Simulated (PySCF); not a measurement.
Input of a response calculation (the driver script's job line, then coordinates in Å):

```
{"job": {"kind": "uv", "xc": "PBE0", "basis": "def2-SVPD", "ip": false, "nstates": 10}, "charge": 0, "multiplicity": 1}
Sn    -1.490100     0.041303    -1.483181
N     -1.261774     0.025553     0.954231
C     -1.435650     0.007620     2.092871
C     -1.660549    -0.014252     3.522377
H     -2.740415    -0.070683     3.721943
H     -1.257593     0.900416     3.979835
H     -1.166293    -0.889545     3.967249
Cl    -1.176210     0.059353    -3.821048
N      0.947869     0.045360    -1.279721
C      2.087355     0.005770    -1.443999
C      3.518274    -0.042680    -1.655035
H      3.728410    -0.069733    -2.733859
H      3.936568    -0.944277    -1.185644
H      3.992959     0.847724    -1.218964
Cl    -3.824032     0.016380    -1.139569
Cl    -1.129673     2.348821    -1.095019
Cl    -1.097716    -2.267720    -1.122227
```

Method: TDDFT PBE0/def2-SVPD, vertical, gas phase, core orbitals frozen in the response, def2 core potentials past Kr (PySCF). Job line and output are in the format of a driver script around the code.

(1) What does the script print for it, SCF cycles aside?

Results:

(1) 
```
converged SCF energy = -2319.1403704930

Static polarisability (au): isotropic 158.640, principal 142.214 158.107 175.600

Singlet excitations
state   eV       nm        f      main configurations
  1   4.3230    286.8   0.00001   H->L 0.99
  2   4.4157    280.8   0.00899   H-1->L 0.98
  3   4.5187    274.4   0.00005   H-2->L 0.99
  4   4.6940    264.1   0.01335   H-3->L 0.93
  5   4.7629    260.3   0.03979   H-4->L 0.97
  6   4.9620    249.9   0.03010   H-5->L 0.88
  7   5.0717    244.5   0.03432   H-6->L 0.97
  8   5.1241    242.0   0.00000   H-7->L 0.99
  9   6.0324    205.5   0.03345   H-8->L 0.87
 10   6.4912    191.0   0.00958   H->L+1 0.69, H-9->L 0.23

Triplet excitations (Tamm-Dancoff, eV): 4.0427 4.0991 4.2395 4.3374
```

Geometry: PBE0-D3(BJ)/def2-SVP; no solvent, vibrations or thermal averaging. Atoms past krypton carry effective core potentials; spin–orbit coupling is left out.

The species is cis-Sn(NCMe)2Cl4, `CC#[N]->[Sn]([Cl])([Cl])([Cl])([Cl])<-[N]#CC`.

H and L stand for HOMO and LUMO.

Cost: the TDDFT PBE0/def2-SVPD run behind this (17 atoms in its input) took 5.2 min (wall time) on one thread of Arm Neoverse N1, with a peak memory of 1.5 GiB. The host was shared with other jobs.
